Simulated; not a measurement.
Geometry (Å), basis def2-TZVPD:
```xyz
2

Zn     0.00000     0.00000    -0.41611
F      0.00000     0.00000     1.38705
```

Output of a run of the program:

```
WARN dft: RAYON_NUM_THREADS=1 ignored (pool sized by the plan → 1); use --threads N
Functional definition: B2GP-PLYP
integrals: 0.05 GiB planned
678 factors; integrals over basis functions are off by at most 6.3e-4 eV
mean field: 0.39 GiB planned
mean field evaluation 1: about -51114.2654 eV, gradient 2.8e1 eV
mean field evaluation 2: about -51114.3309 eV, gradient 2.8e1 eV
mean field evaluation 4: about -51117.1050 eV, gradient 1.7e0 eV
mean field evaluation 8: about -51117.1507 eV, gradient 7.1e-1 eV
mean field evaluation 16: about -51117.1541 eV, gradient 3.9e-4 eV
mean field -51117.15405370 eV, -1878.5207630220 hartree, gradient 3.9e-6 eV, S^2 0.752511; 0 other end points of the search recorded, 0 dependent functions left out
10 core orbitals not correlated
reference -51117.15414302 eV, -1878.5207663045 hartree; 10, 9 occupied and 71, 72 virtual orbitals, 678 factors
second order -20.24863789 eV of doubles, -0.00000000 eV of singles
Total energy: -51124.44365266 eV, -1878.7886508428 hartree
```

Q: Write an input that produces this run.

A: This is not unique; one that fits is 
Input:
```yaml
crystal:
  periodic: [false, false, false]
  atoms:
    - {symbol: Zn, position_ang: [-0.00000000, -0.00000000, -0.41611361]}
    - {symbol: F, position_ang: [0.00000000, 0.00000000, 1.38704536]}
basis:
  gaussian:
    orbitals: def2-TZVPD
hamiltonian:
  xc: {name: B2GP-PLYP}
magnetization: {spin_polarized: true, initial_magnetization: 1}
correlation: {electrons: outside_noble_gas}
```
